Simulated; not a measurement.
Someone meant to run PBE0/6-31G on CH₆AlOSi (SMILES [CH3][Al][O][SiH3]), doublet, geometry from GFN2-xTB (such geometries of metal compounds can be far from the true shape) (the spin is typed, not shown lowest).

Input for the program:
Input:
```yaml
crystal:
  periodic: [false, false, false]
  atoms:
    - {symbol: Al, position_ang: [-0.47071642, -0.07925757, 1.20689107]}
    - {symbol: C, position_ang: [-1.66410251, 1.47606259, 1.74381423]}
    - {symbol: H, position_ang: [-2.00164215, 1.33203176, 2.77333186]}
    - {symbol: H, position_ang: [-2.55433252, 1.55849949, 1.11438695]}
    - {symbol: H, position_ang: [-1.14545289, 2.43761013, 1.69916751]}
    - {symbol: O, position_ang: [0.33501410, -0.36419206, -0.24921911]}
    - {symbol: Si, position_ang: [1.09080080, -0.59200358, -1.68471456]}
    - {symbol: H, position_ang: [0.11964178, -1.23085104, -2.57297953]}
    - {symbol: H, position_ang: [1.43692968, -0.84979218, -1.60481887]}
    - {symbol: H, position_ang: [1.48982672, 0.72956811, -2.16822375]}
basis:
  gaussian:
    orbitals: 6-31G
hamiltonian:
  xc: pbe0
magnetization: {spin_polarized: true, initial_magnetization: 1}
```

Output, abridged:

```
Functional definition: PBE0
676 factors; integrals over basis functions are off by at most 2.1e-4 eV
mean field evaluation 1: about -17553.1083 eV, gradient 4.7e1 eV
mean field evaluation 2: about -17521.2401 eV, gradient 9.5e1 eV
mean field evaluation 4: about -17562.3096 eV, gradient 5.9e0 eV
mean field evaluation 8: about -17562.6656 eV, gradient 1.7e-1 eV
mean field evaluation 16: about -17562.6659 eV, gradient 2.2e-4 eV
mean field -17562.66586720 eV, -645.4160662169 hartree, gradient 5.9e-5 eV, S^2 0.752884; 0 other end points of the search recorded, 0 dependent functions left out
reference -17562.66590039 eV, -645.4160674369 hartree; 24, 23 occupied and 32, 33 virtual orbitals, 676 factors
Total energy: -17562.66590039 eV, -645.4160674369 hartree
```

### Question
What went wrong, and how is it mended?

### Answer
Two atoms were placed far too close. The run ends without an error, but with the wrong result: -645.41607 Eh against -648.41142 Eh for the correct input (3.00 Eh). Mend: move them back to a bonding distance.
```diff
-    - {symbol: H, position_ang: [1.43692968, -0.84979218, -1.60481887]}
+    - {symbol: H, position_ang: [2.24456375, -1.45129890, -1.41839558]}
```
